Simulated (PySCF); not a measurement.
C₂H₈O₄Si₂.
Numbering: `[OH:1][Si@@H:2]1[O:3][CH2:4][C@@H:5]([O:6][SiH3:7])[O:8]1`

Geometry (GFN2-xTB, Å), atoms numbered from 1 in this order:
```xyz
16
C2H8O4Si2 angstrom
O     -2.4013    1.8002   -0.8113
Si    -1.4088    0.5677   -0.5387
O     -1.9575   -0.5606    0.5113
C     -0.9753   -0.9438    1.4230
C      0.2665   -0.0359    1.2199
O      1.3082   -0.7966    0.7470
Si     2.4099   -0.3113   -0.3562
O     -0.0779    0.9750    0.3427
H     -2.7494    2.3453   -0.1075
H     -1.1104    0.0509   -1.8536
H     -1.3776   -0.8532    2.4352
H     -0.6756   -1.9787    1.2377
H      0.5809    0.4343    2.1658
H      3.2476   -1.5011   -0.2968
H      1.8192   -0.0903   -1.6760
H      3.0940    0.9070    0.0811
```

Probes without a nucleus sit at each ring's centroid and 1 Å off its mean plane on both sides; NICS is minus the shielding there, NICSzz its component along the normal. Level: GIAO PBE0/pcSseg-1 (PySCF, non-relativistic, gas phase) on the GFN2-xTB geometry, one conformer.

Ring bond lengths (Å), with Mayer bond orders in brackets: Si2–O3 1.636 (1.00), O3–C4 1.394 (0.90), C4–C5 1.552 (1.00), C5–O8 1.382 (0.93), O8–Si2 1.647 (0.92).

Q: What do the NICS probes read (ppm)?

A: 
| ring | type | NICS(0) | NICS(1), two faces | NICS(1)zz, two faces | rms pucker (Å) | centre to ring atoms, mean (Å) |
| --- | --- | --- | --- | --- | --- | --- |
| Si2–O3–C4–C5–O8 | 5-membered ring with 2 O and Si; formal bonds all single | -7.3 | -2.8 / -3.3 | -3.7 / -5.6 | 0.10 | 1.29 |

Q: What do they say, and how far can they be read as aromaticity?

A: 
- Si2–O3–C4–C5–O8: mean NICS(1)zz -4.7 ppm, shielded. Si2, C4, C5 have four or more neighbours, so the value isn't read as a sign of a π ring current.

Time and hardware: the PBE0/pcSseg-1 NMR shielding run behind this (16 atoms in its input) took 56 s of wall time on one thread of Arm Neoverse N1, with a peak memory of 0.85 GiB. The host was shared with other jobs.
